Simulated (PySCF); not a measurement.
C₄H₉O₂, charge -1, singlet, at a GFN2-xTB geometry (a state made from the parent by changing its charge). Base run: HF/3-21G in PySCF.

The PySCF input:
```python
from pyscf import gto, scf

mol = gto.M(
    atom='''
C     2.426646   -0.552570   -0.305083
O     1.065414   -0.361209   -0.502036
C     0.393389    0.001569    0.691070
C    -1.140330    0.400465    0.452006
C    -1.743610   -0.743191   -0.438975
O    -1.332773    1.607458    0.036562
H     2.920938    0.361736    0.062492
H     2.865493   -0.832607   -1.265557
H     2.625230   -1.356174    0.426927
H     0.889974    0.873960    1.142484
H     0.464089   -0.840373    1.408856
H    -1.578095    0.195584    1.516670
H    -2.815435   -0.582301   -0.546118
H    -1.281033   -0.702345   -1.421079
H    -1.568859   -1.725110    0.005006
''',
    basis='3-21g',
    charge=-1,
    spin=0,
    verbose=4,
)

mf = scf.RHF(mol)
mf.kernel()
```

Each row names what was changed in the base input (with any setting that the change needs).

```tsv
change	ΔE vs base (kcal/mol)	<S^2>	SCF cycles	outcome
base	0.000	0.000	10	converged
charge = -1; multiplicity = 5; reference = restricted open-shell	337.6	6.000	33	converged
charge = -1; multiplicity = 3; reference = restricted open-shell	-	-	50	not converged
charge = 1; multiplicity = 1	240.8	0.000	30	converged
charge = -1; multiplicity = 5	329.5	6.033	27	converged
charge = 0; multiplicity = 2	-17.92	0.760	34	converged
charge = -1; multiplicity = 3	-	-	50	not converged
charge = -2; multiplicity = 2	241.4	0.759	20	converged
charge = 0; multiplicity = 4	182.3	3.776	24	converged
reference = unrestricted	0.000	0.000	12	converged
charge = -2; multiplicity = 2; reference = restricted open-shell	242.9	0.750	16	converged
```

Open shells are given as the SCF converged; they aren't shown to be the lowest states, and a large step between rows can be another state.

All states are at the same geometry, so the differences are vertical. Another spin state of an ion may lie lower. Anions depend strongly on diffuse functions, and one that lies above the neutral species isn't bound at this level. A row whose <S^2> is well above S(S+1) is a mixture of spin states.
